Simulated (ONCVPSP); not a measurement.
# Before and after: ONCV potential for Am (Z = 95)

```
Element                 : Am
Generator               : ONCVPSP 4.0.1
Type                    : optimised norm-conserving Vanderbilt (ONCV)
Functional              : PBE
Relativity              : scalar-relativistic
Frozen core             : [Xe] 4f14 5d10
Valence charge          : 17
Reference configuration : 5f7 6s2 6p6 7s2
Partial waves           : 6s+7s: rc 2.55 bohr, ncon 4, nbas 9, qcut 4.1 1/bohr, 2 projectors; 6p: rc 2.10 bohr, ncon 5, nbas 9, qcut 6.1 1/bohr, 3 projectors, debl 2.1 Ha; d scattering state at 0.36 Ha: rc 2.40 bohr, ncon 5, nbas 8, qcut 3.9 1/bohr, 1 projector; 5f: rc 1.05 bohr, ncon 4, nbas 8, qcut 10.7 1/bohr, 2 projectors, debl 3 Ha
Local potential         : polynomial inside 0.75 bohr (lpopt 5, dvloc0 1 Ha)
Core correction         : none
```

In the d channel the program set the typed energies aside and used 0.050 Ha.

Change: s: qcut 3.7; p: qcut 5.5; d: qcut 3.5; f: qcut 9.7.

Cutoffs: the cutoffs (Ha) at which the residual kinetic energy of the hardest occupied pseudo-wave falls to 1 and 0.1 mHa per electron; they do not see the model core or the augmentation charge, which bear on the density cutoff. Errors are all-electron minus pseudo energies relative to the spin-unpolarised reference configuration.

Question: Predict the effect on cutoff, ghosts and configuration errors.

Answer: The potential gets harder (98 Ha and 232 Ha → 209 Ha and 247 Ha); both files keep a bound ghost (d, p, s); the errors of the 3 common tests hardly move.

```csv
quantity,base,changed
"cutoff, loose",98 Ha,209 Ha
"cutoff, tight",232 Ha,247 Ha
loose cutoff by channel,"s 4.9 Ha, p 15 Ha, f 98 Ha","s 3.6 Ha, p 13 Ha, f 209 Ha"
bound ghosts,"s, p, d","s, p, d"
GHOST(+) flags under 300 eV,p at 296.8 eV,p at 299.2 eV
tests with a reliable result,3 of 4,3 of 4
"error for 5f7 6s2 6p6 7s1, meV [ΔE 6.39 eV]",-4.1,-3.9
"error for 5f7 6s2 6p6 7s0, meV [ΔE 18.27 eV]",-8.2,-7.6
"error for 5f6 6s2 6p6 7s2, meV [ΔE 7.92 eV]",+48,+54
s: phases at 2.59 bohr within 0.05 rad from the reference energy up to (Ha; the scan ends near 5),4.4,4.2
p: phases at 2.13 bohr within 0.05 rad from the reference energy up to (Ha; the scan ends near 5),to the end of the scan,to the end of the scan
d: phases at 2.44 bohr within 0.05 rad from the reference energy up to (Ha; the scan ends near 5),1.7,1.7
f: phases at 1.07 bohr within 0.05 rad from the reference energy up to (Ha; the scan ends near 5),to the end of the scan,to the end of the scan
```

 A true bound ghost makes a file unfit for plane-wave use even where its test errors are small: the radial tests pick states by their node count and pass the ghost by.

The phases are scanned on a grid, which can step over a narrow ghost, so a range of agreement may be shorter than given.

Timing: of two timed runs behind this, the shorter took 5.5 s of wall time and the longer 5.6 s, on one thread (processor not recorded).
